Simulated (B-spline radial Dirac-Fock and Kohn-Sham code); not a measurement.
## Rf⁶⁵⁺: scattering cross sections and density moments

System: rutherfordium as Rf⁶⁵⁺, configuration 1s2 2s2 2p6 3s2 3p6 3d10 4s2 4p6 4d3 (predicted ground configuration).

Input file task.json (cfg lists n, l and occupation; rrms is the nuclear radius in fm):

```json
{"items": [{
  "Z": 104,
  "q": 65,
  "cfg": [[1, 0, 2], [2, 0, 2], [2, 1, 6], [3, 0, 2], [3, 1, 6], [3, 2, 10], [4, 0, 2], [4, 1, 6], [4, 2, 3]],
  "A": 267,
  "rrms": 5.9532,
  "do": ["scatter"],
  "s": [0.0, 0.09, 0.1, 0.12, 0.14, 0.17, 0.19, 0.23, 0.27, 0.32, 0.37, 0.44, 0.51, 0.6, 0.71, 0.83, 0.98, 1.15, 1.35, 1.59, 1.87, 2.2, 2.58],
  "pz": [0, 0.1, 0.14, 0.21, 0.29, 0.42, 0.61, 0.87, 1.2, 1.8, 2.6, 3.7, 5.3, 7.5, 11.0, 15.0, 22.0, 32.0, 46.0, 65.0, 94.0],
  "hv_scatter": [2000, 5000, 8047.8, 10000, 20000, 30000, 50000, 500000]
}]}
```

Command: `python xray_run.py task.json out`

Model: relativistic Hartree-Fock (Dirac-Fock) wave functions, averaged over the configuration. Program: a radial atomic solver.

```
Sum of ⟨r⟩                          : 5.334 bohr
Sum of ⟨r²⟩                         : 1.134 bohr²
Sum of ⟨1/r⟩                        : 849.32 per bohr
Langevin diamagnetic susceptibility : -0.898 × 10⁻⁶ cm³/mol
Lamb shielding (α²/3)Σ⟨1/r⟩         : 15080 ppm
```

Coherent scattering is the Thomson cross section weighted by f₀², without anomalous dispersion; incoherent scattering is Klein-Nishina weighted by S. The Lamb formula is the non-relativistic shielding expression. Electron correlation is left out. A dash stands where the photon energy is too low for the impulse approximation behind that column.

| hν (keV) | coherent (b) | incoherent (b) | incoherent per electron (b) |
| --- | --- | --- | --- |
| 2 | 1006 | – | – |
| 5 | 977.7 | – | – |
| 8.0478 | 927.8 | – | – |
| 10 | 887.6 | – | – |
| 20 | 650.8 | – | – |
| 30 | 462.5 | 6.146 | 0.158 |
| 50 | 262.7 | 9.078 | 0.233 |
| 500 | 6.446 | 10.40 | 0.267 |

Incoherent scattering overtakes coherent scattering between 50 and 500 keV.

Values without a named source are computed, but for edge energies of neutral atoms, which are taken from tables.
